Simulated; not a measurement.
H2AlFSi, SMILES `F[Si][AlH2]` (charge 0, multiplicity 3).

Cartesian coordinates (Å):
```xyz
5

F      2.5111    -0.6229    -0.2900
Si     1.4977     0.5123     0.2378
Al    -0.8729     0.0923     0.0432
H     -1.3841    -1.2660    -0.5879
H     -1.7518     1.2842     0.5969
```
Charge 0, spin multiplicity 3.

### Question
Give the CASSCF energy and the corrected energy for frozen-core fic-MRCISD+Q@CASSCF(2e,2o)/cc-pVTZ // PBE0-D3(BJ)/def2-TZVP.

### Answer

A triplet with two electrons in two orbitals is a single configuration, so CASSCF equals ROHF here. The CASSCF energy is -631.4987 Ha and the corrected energy comes out as -631.9398 Ha. The weight of the reference is 0.894.
